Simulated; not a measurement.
# Interaction energy ladder

The pair of Li⁺ (SMILES [Li+], atom 1) and CHF3 (SMILES FC(F)F, atoms 2–6), both closed shells, in one local arrangement (a lower one may exist), relaxed at PBE0-D4/def2-TZVP:

| atom | x (Å) | y (Å) | z (Å) |
| --- | --- | --- | --- |
| Li1 | 0.2484 | 0.2636 | -2.0349 |
| F2 | -0.7298 | 0.7854 | -0.3494 |
| C3 | -0.0387 | -0.0371 | 0.5012 |
| F4 | -0.8172 | -0.9923 | 0.8902 |
| F5 | 0.9283 | -0.5542 | -0.3205 |
| H6 | 0.4090 | 0.5346 | 1.3135 |

Program: an electronic-structure code. Basis: def2-TZVPPD, with def2-QZVPPD for the basis limit. Cores are frozen in the correlated methods. The outer core shell of Li, Na, Mg and K is correlated. B3LYP uses VWN-RPA correlation. Extrapolation: Hartree–Fock as exp(−7.88 √X), correlation as X^−2.97. Interaction energies count from these two fragments, frozen as in the pair, with the counterpoise correction; negative means bound.

What is the interaction energy by CCSD(T) at an estimated basis limit (MP2 extrapolated from triple and quadruple zeta, plus CCSD(T) − MP2 in triple zeta)? (Judge from chemistry; the value comes from the calculation.)

Computed: -21.40 kcal/mol. Hartree–Fock alone gives -21.55 kcal/mol at the basis limit. It counts from the two fragments frozen as in the pair.

The same quantity by other methods in triple zeta, and each one's difference from that estimate:
| method | E_int (kcal/mol) | difference |
| --- | --- | --- |
| PBE-D4 | -21.43 | -0.02 |
| revPBE-D4 | -20.40 | 1.00 |
| BLYP-D4 | -21.57 | -0.16 |
| r2SCAN-D4 | -20.48 | 0.92 |
| B97M-V | -20.91 | 0.49 |
| PBE0-D4 | -21.71 | -0.31 |
| B3LYP-D4 | -22.07 | -0.66 |
| HSE06-D4 | -21.70 | -0.30 |
| wB97X-V | -21.35 | 0.05 |
| wB97M-V | -21.60 | -0.20 |
| B2PLYP | -21.67 | -0.27 |
| HF | -21.15 | 0.26 |
| MP2 | -20.51 | 0.89 |
| CCSD | -20.69 | 0.71 |
| CCSD(T) | -20.54 | 0.86 |
Differences are method less estimate.

Energy to bend the free fragments (PBE0-D4 minima) into their shapes in the pair, CCSD(T)/def2-TZVPPD: CHF3 2.71 kcal/mol. This must be added to the interaction energy to get the binding energy from relaxed fragments.

Basis-set superposition shift (counterpoise-corrected less uncorrected): CCSD(T) 0.43; MP2 0.39; HF 0.03; PBE0-D4 0.05; wB97M-V 0.06 kcal/mol.

The T1 diagnostic stays at or below 0.013.

For scale, one of the runs: CCSD(T)/def2-TZVPPD, 196 basis functions, launched by `dft run in.yaml --threads 4 --pin off --events-out ev --progress --plain --max-ram 9574MiB`. Hardware: 4 CPU threads of an Intel Xeon Platinum 8259CL, shared host. Wall time 32 s; peak host memory 2.7 GiB.
